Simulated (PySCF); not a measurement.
**Substituent chemical shifts**

Parent skeleton `[GeH3:1][GeH2:2][GeH3:3]`; one hydrogen on atom 2 is replaced by X. Hydrogens on one atom are averaged.

Theory: PBE0-D3(BJ)/def2-SVP structure, GIAO PBE0/pcSseg-1 shieldings, in PySCF 2.14.0 with density-fitted response routines (single conformer, no relativistic terms, averaged over atoms made equivalent by symmetry, fast rotation or ring inversion, no solvent).

References, each an isolated molecule treated in the same way: 73Ge (σ = 1330.28 ppm) against GeMe4; 1H (σ = 31.27 ppm) against TMS.

Parent (X = H): Ge1/Ge3 -319.2, Ge2 -337.4, H(Ge1)/H(Ge3) 3.70, H(Ge2) 3.58 ppm. Effects are Δδ = δ(X) − δ(H), positive for deshielding.

(1) Give Δδ (ppm) for X = CH=NH, NHCH3, COOH.

(2) Which position responds most, and to which substituents?

## Answers

(1) 
```csv
X,SMILES,Ge1/Ge3,Ge2,H(Ge1)/H(Ge3),H(Ge2)
CH=NH,[H]/N=[CH]\[GeH]([GeH3])[GeH3],-25.7,+87.6,-0.04,+0.77
NHCH3,C[NH][GeH]([GeH3])[GeH3],-16.4,+245.5,-0.08,+1.33
COOH,O=[C](O)[GeH]([GeH3])[GeH3],+5.6,+86.7,+0.15,+0.57
```

(2) Ge2: from +86.7 ppm with COOH to +245.5 ppm with NHCH3.

Timing: 4 timed runs behind this (PBE0/pcSseg-1 NMR shielding; inputs of 11 to 16 atoms) took 22 to 93 s of wall time each, on one thread of various AMD EPYC and Arm Neoverse processors. The hosts were shared with other jobs, which can slow a run.
